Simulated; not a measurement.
The numbers below are computed, except where a source is named.
All-electron atom: Cm4+ in [Rn] 5f6 (the NIST ground configuration).

Code: a radial shooting solver on a logarithmic mesh with Libxc functionals. Model: Dirac Kohn-Sham, BLYP, spin-unpolarised, spherical densities, point nucleus; open shells fill j = l - 1/2 first.

Energy parts (hartree):
| part | energy |
|---|---|
| total | -31365.1528 |
| kinetic | 39505.9630 |
| electron-nucleus | -81823.7408 |
| Hartree | 11471.3058 |
| exchange-correlation | -518.6808 |

Orbitals (lengths in bohr, moments of r in powers of bohr; r(90%) holds 90 % of the orbital's charge):
| orbital | occ. | eigenvalue (hartree) | r(90%) |
|---|---|---|---|
| 1s1/2 | 2 | -4729.374 | 0.0238 |
| 2s1/2 | 2 | -899.0505 | 0.0839 |
| 2p1/2 | 2 | -867.7997 | 0.0724 |
| 2p3/2 | 4 | -693.3989 | 0.0868 |
| 3s1/2 | 2 | -231.2090 | 0.204 |
| 3p1/2 | 2 | -217.0706 | 0.196 |
| 3p3/2 | 4 | -176.4317 | 0.223 |
| 3d3/2 | 4 | -154.5590 | 0.199 |
| 3d5/2 | 6 | -146.5296 | 0.206 |
| 4s1/2 | 2 | -61.54544 | 0.427 |
| 4p1/2 | 2 | -55.10984 | 0.429 |
| 4p3/2 | 4 | -44.28537 | 0.482 |
| 4d3/2 | 4 | -34.20076 | 0.486 |
| 4d5/2 | 6 | -32.24250 | 0.502 |
| 4f5/2 | 6 | -18.96367 | 0.501 |
| 4f7/2 | 8 | -18.43492 | 0.509 |
| 5s1/2 | 2 | -15.15888 | 0.865 |
| 5p1/2 | 2 | -12.58183 | 0.902 |
| 5p3/2 | 4 | -9.87945 | 1.01 |
| 5d3/2 | 4 | -6.12717 | 1.14 |
| 5d5/2 | 6 | -5.72274 | 1.18 |
| 5f5/2 | 6 | -1.69192 | 1.79 |
| 5f7/2 | 0 | -1.63617 | 1.84 |
| 6s1/2 | 2 | -3.45394 | 1.87 |
| 6p1/2 | 2 | -2.66937 | 2.08 |
| 6p3/2 | 4 | -2.19078 | 2.38 |
| 6d3/2 | 0 | -1.28066 | 3.19 |
| 6d5/2 | 0 | -1.23568 | 3.29 |
| 7s1/2 | 0 | -1.19997 | 4.02 |

The highest occupied level is 5f5/2 at -46.039 eV. The density falls to 0.001 e/bohr^3 at r = 3.31 bohr. For comparison, the ionisation energy in NIST's Atomic Spectra Database is 51 eV (theoretical). In exact Kohn-Sham theory the highest level is minus the ionisation energy, but local and semilocal functionals leave it too shallow, through self-interaction and a potential that decays too fast; potentials with the right tail come closer. Summed over all electrons, <r^2> = 46.23 bohr^2, which gives a Langevin (diamagnetic) susceptibility term of -36.6 x 10^-6 cm^3/mol.

Beside tabulated values, note that spin-unpolarised runs miss the spin-polarisation part of the exchange energy of open shells.

The calculation behind this took 0.3 s (wall time) on one thread (processor not recorded).
